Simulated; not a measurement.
Coupled-cluster diagnostics for nido-2,3-C2B4H8 (F for H, site a on B) (C₂H₇B₄F).

Geometry of the singlet (B3LYP-D4/def2-SVP):

```tsv
atom	x (Å)	y (Å)	z (Å)
B1	-0.452	-1.233	0.491
B2	0.560	0.935	-0.910
B3	-0.761	-0.287	-1.020
B4	-0.518	0.583	0.465
C5	0.703	-0.501	1.146
C6	1.227	0.608	0.417
F7	-1.293	-2.138	1.033
H8	0.915	-0.589	2.216
H9	0.655	1.922	-1.578
H10	-1.716	-0.324	-1.738
H11	-1.248	1.302	1.076
H12	1.841	1.342	0.947
H13	-0.277	-1.518	-0.817
H14	0.364	-0.103	-1.727
```

Correlated methods freeze 7 core orbitals.

Q: Estimate the CCSD(T) correlation energy, the shares of MP2 and (T), T1 and the reference's ⟨S²⟩ for: charge 0, singlet, own geometry in def2-SVP; and the rough time on 4 threads of Arm Neoverse V1 on a shared host.

A: 
```csv
state,basis,correlation (eV),MP2 share (%),(T) share (%),T1,⟨S²⟩ (pure),wall time
"charge 0, singlet, own geometry",def2-SVP,-25.112,91.3,3.7,0.011,0.00 (0.00),16 s
```
Customary marks for T1 are 0.02 (closed shells), 0.045 (open shells) and about 0.05 (3d metals). T1 stays under 0.02 throughout.
